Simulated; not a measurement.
Consider the redistribution: `[CH3][GeH]([F])[CH2]F` + `C[SiH](O)[SiH3]` → `[CH3][GeH]([OH])[F]` + `C[SiH]([SiH3])CF`.

Computed with an electronic-structure code on PBE0-D4/def2-TZVP structures; ΔE is electronic, products minus reactants. CCSD(T)/CBS is the MP2 limit (def2-TZVPP, def2-QZVPP) plus CCSD(T) − MP2 in def2-TZVPP, frozen cores. For Ge outer-core shells are correlated without core-valence functions, which leaves a few kJ/mol of doubt a bond. Scalar relativity is left out up to krypton. Each species was taken in one conformer, which may not be the lowest.

```csv
species,CCSD(T)/CBS(def2) energy (Eh)
`[CH3][GeH]([F])[CH2]F`,-2355.44598
`C[SiH](O)[SiH3]`,-696.24702
`[CH3][GeH]([OH])[F]`,-2292.21807
`C[SiH]([SiH3])CF`,-759.46357
```

Work out ΔE.

ΔE = (-2292.21807) + (-759.46357) − (-2355.44598) − (-696.24702) = 0.01136 Eh = +29.8 kJ/mol.

Largest T1 diagnostic among the species: 0.012.

In def2-TZVPP, CCSD(T) changes the Hartree–Fock value by −3.7 kJ/mol (the triples alone add −1.5 kJ/mol) and MP2 changes it by −3.2 kJ/mol.

Wall times of runs on species here (9 to 14 atoms): PBE0-D4/def2-TZVPP single point (4 runs), 1.5 to 4.2 s each; CCSD(T)/def2-TZVPP single point (4 runs), 1.8 to 6.8 min each. They ran on 4 threads of AMD EPYC 9R45 or Arm Neoverse V1 (where recorded). Some hosts were shared, and the program was a development build.
